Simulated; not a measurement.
Reactions of C2H8BGeN (`[BH2][GeH2][C](C)=N`).

Gas-phase electronic energies from the program, PBE0-D4/def2-TZVP geometries. CCSD(T)/CBS is the MP2 limit (def2-TZVPP, def2-QZVPP) plus CCSD(T) − MP2 in def2-TZVPP, frozen cores. This one scheme is used for every species. For As, Ge outer-core shells are correlated without core-valence functions, which leaves a few kJ/mol of doubt a bond. Scalar relativity is left out up to krypton. Each species was taken in one conformer, which may not be the lowest.

(1) Order these by ΔE at CCSD(T)/CBS, lowest first. (Best estimate.)
A. `[BH2][GeH2][C](C)=N` + `CCNC` → `BN(C)CC` + `C[C](=N)[GeH3]`
B. `[BH2][GeH2][C](C)=N` + `N[AsH2]` → `B[AsH]N` + `C[C](=N)[GeH3]`
C. `[BH2][GeH2][C](C)=N` + `C[SiH2]O` → `BO[SiH2]C` + `C[C](=N)[GeH3]`

Largest T1 diagnostic: 0.014, for `B[AsH]N`.

Answers

(1) A (-39.5 kcal/mol), C (-35.8 kcal/mol), B (-6.9 kcal/mol).

Wall-clock times of runs on species here: PBE0-D4/def2-TZVP vibrational analysis (6 runs), 45 s to 17 min each. They ran on 2 to 4 threads of various AMD EPYC, Arm Neoverse and Intel Xeon processors (where recorded). Some shared hosts; development build.
